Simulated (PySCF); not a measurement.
Isomers of H8Si5. All species are isolated molecules in the gas phase. One relaxed conformer stands for each flexible species; it need not be the lowest. Strings in code marks are SMILES.

The LUMO from two functionals at the same geometries (r2SCAN-D4/def2-TZVP), both in PySCF: PBE-D3(BJ)/def2-TZVP and r2SCAN-D4/def2-TZVP. 

| species | PBE-D3(BJ)/def2-TZVP (eV) | r2SCAN-D4/def2-TZVP (eV) |
|---|---|---|
| `[SiH2]=[Si]1[SiH2][SiH2][SiH2]1` | -3.21 | -3.15 |
| `[SiH]1=[Si]([SiH2]1)[SiH2][SiH3]` (Si–Si–Si–Si torsion 94°) | -2.75 | -2.67 |
| `[Si]1(=[Si]([SiH3])[SiH2]1)[SiH3]` | -2.85 | -2.80 |

Over these rows, drawn at random from the members with no instability flagged (it was tested for open shells, ions and some series alone), PBE minus r2SCAN-D4: mean -0.06 eV, from -0.08 eV to -0.05 eV.
